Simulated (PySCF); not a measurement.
Species: C₆H₆NS (charge -1).
Bonds: S1–C2, C2–C3, C3–C4 (aromatic), C4–C5 (aromatic), C5–N6 (aromatic), N6–C7 (aromatic), C7–C8 (aromatic), C3–C8 (aromatic). Hydrogens: H9, H10 on C2; H11 on C4; H12 on C5; H13 on C7; H14 on C8.

NICS is the negative of the GIAO shielding at a point without a nucleus: at the ring centre (0) and 1 Å above and below it (1); zz is the component along the ring normal. Level: GIAO PBE0/pcSseg-1 (PySCF, non-relativistic, gas phase) on the GFN2-xTB geometry, one conformer.

Ring bond lengths (Å), with Mayer bond orders in brackets: C3–C4 1.403 (1.33), C4–C5 1.376 (1.44), C5–N6 1.332 (1.46), N6–C7 1.332 (1.46), C7–C8 1.376 (1.44), C8–C3 1.403 (1.33).

Problem. What do the NICS probes read (ppm)?

Solution. 
```
             ring                                               type  NICS(0)  NICS(1), two faces  NICS(1)zz, two faces  rms pucker (Å)  centre to ring atoms, mean (Å)
C3–C4–C5–N6–C7–C8  6-membered ring with N; formal bonds all aromatic     -4.1         -8.5 / -6.6         -19.8 / -16.4            0.00                            1.37
```

Problem. What can be read from them?

Solution. 
- C3–C4–C5–N6–C7–C8: mean NICS(1)zz -18.1 ppm, shielded. The two faces differ by 3.4 ppm, so no symmetry operation interchanges them.

Problem. How equal are the bonds by HOMA? Use HOMA with the parameters of Krygowski (1993).

Solution. 
- C3–C4–C5–N6–C7–C8: HOMA 0.97; the largest term is that of C3–C4, α(R − Ropt)² = 0.06.

Problem. What is the mean of the two in-plane components of NICS at the first NICS(1) probe listed for ring C3–C4–C5–N6–C7–C8, 1 Å off the ring?

Solution. The isotropic value is a third of the trace: (3 × -8.5 − (-19.8))/2 = -2.8 ppm.

Problem. Give the inner angles of the rings and the Hirshfeld charges of the ring atoms.

Solution. 
- C3–C4–C5–N6–C7–C8: C3 115.9° (+0.015 e), C4 119.6° (-0.082 e), C5 124.5° (-0.022 e), N6 115.9° (-0.224 e), C7 124.5° (-0.022 e), C8 119.6° (-0.082 e); sum 720.0° against 720° for a flat convex ring.

Problem. What are the shieldings of the ring atoms and their hydrogens in the same run (means over atoms taken as equivalent)?

Solution. 
```tsv
atoms	environment	σ isotropic (ppm)	principal values of the symmetric part, first atom (ppm)
C3	substituted aromatic carbon	23.5	-62.1, -43.7, 176.4
C4 (×2)	aromatic CH carbon	63.1	-36.2, 67.7, 157.8
C5 (×2)	aromatic CH next to a ring nitrogen	34.8	-72.1, 41.3, 135.2
N6	pyridine-type nitrogen	-47.7	-305.9, -136.0, 298.8
H11 (×2)	aromatic hydrogen	25.25	23.0, 23.1, 29.6
H12 (×2)	aromatic hydrogen	23.93	20.6, 23.6, 27.6
```

The values belong to the conformer `[S-:1][CH2:2][c:3]1[cH:4][cH:5][n:6][cH:7][cH:8]1`: S1–C2–C3–C4 -88°.

The PBE0/pcSseg-1 NMR shielding run behind this (14 atoms in its input) needed 22 s of wall time on one thread of AMD EPYC 7B13, with a peak memory of 0.82 GiB. The host was shared with other jobs.
